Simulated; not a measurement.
Exchange energies: the exact (Fock) value of the Kohn-Sham orbitals and density-functional approximations, as 100 (|E| - |E exact|)/|E exact|, negative where the magnitude is too small. Species: Sr+ [Kr] 5s1; Fe3+ [Ar] 3d5; Tc [Kr] 4d5 5s2; Cn [Rn] 5f14 6d10 7s2; Th4+ [Rn]. All-electron calculation, non-relativistic Kohn-Sham, exchange-only PBE, spin-polarised, spherical densities, point nucleus. Program: a radial shooting solver on a logarithmic mesh with Libxc functionals. Every spin shell is full or empty, so the densities are truly spherical. Functionals are evaluated on that one density, not self-consistently.

| functional | Sr+ | Fe3+ | Tc | Cn | Th4+ |
|---|---|---|---|---|---|
| exact (hartree) | -101.742 | -53.6085 | -124.246 | -595.188 | -414.688 |
| LDA | -5.43 | -6.52 | -5.14 | -3.28 | -3.66 |
| revPBE | -0.25 | -0.16 | -0.24 | -0.29 | -0.30 |
| RPBE | -0.18 | -0.06 | -0.18 | -0.26 | -0.27 |
| PW91 | +0.01 | -0.01 | +0.03 | +0.01 | 0.00 |
| PW86 | -0.01 | +0.26 | -0.07 | -0.52 | -0.47 |
| OPTX | +0.92 | +0.55 | +1.08 | +2.25 | +1.97 |
| WC | -0.96 | -1.19 | -0.89 | -0.56 | -0.64 |
| SOGGA | -2.51 | -2.93 | -2.38 | -1.60 | -1.77 |
| EV93 | -0.08 | +0.50 | -0.16 | -0.61 | -0.59 |
| r2SCAN | -0.04 | +0.02 | -0.06 | -0.27 | -0.24 |
| MVS | +0.03 | -0.04 | +0.05 | 0.00 | +0.02 |

Timing: 5 timed runs behind this took 0.11 to 0.25 s of wall time each (median 0.15 s), on one thread (processor not recorded).
